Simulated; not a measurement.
Species: hydrogen fluoride with 1 CH3OH, CH₅FO, charge 0, multiplicity 1. SMILES: CO.F
Structure (B3LYP-D3(BJ)/def2-TZVP minimum search):
```
O
H 1 0.9632
C 1 1.4338 2 109.55
H 3 1.0873 1 106.44 2 -179.38
H 3 1.0917 4 109.16 1 119.64
H 3 1.0923 4 108.99 5 120.05
H 1 1.6443 2 113.28 3 -123.90
F 7 0.9497 1 173.34 2 103.94
```

Computed values are from the program. Valence correlation only, unless marked. UHF or UKS for open shells. No spin-orbit coupling. No relativistic terms. Basis-set limits of correlation are two-point, X^-3; Hartree-Fock from the larger set. [CCSD(T)-MP2]/basis is that difference in the basis named.

Task: What is the vertical ionisation energy (to the doublet) at RI-MP2/CBS(aug-cc-pVTZ,aug-cc-pVQZ)+[CCSD(T)-MP2]/aug-cc-pVTZ?

Result: 12.26 eV.

Task: What is the atomisation energy De at CCSD(T)/CBS(cc-pVTZ,cc-pVQZ)?

Result: 2778.2 kJ/mol.

Task: What is the total energy at CCSD(T)/CBS(cc-pVTZ,cc-pVQZ)?

Result: -216.0173 Eh.

Task: What is the dipole moment at CCSD(T)/aug-cc-pVDZ?

Result: 4.17 D.

Task: What is the T1 diagnostic at CCSD/cc-pVQZ?

Result: 0.009.
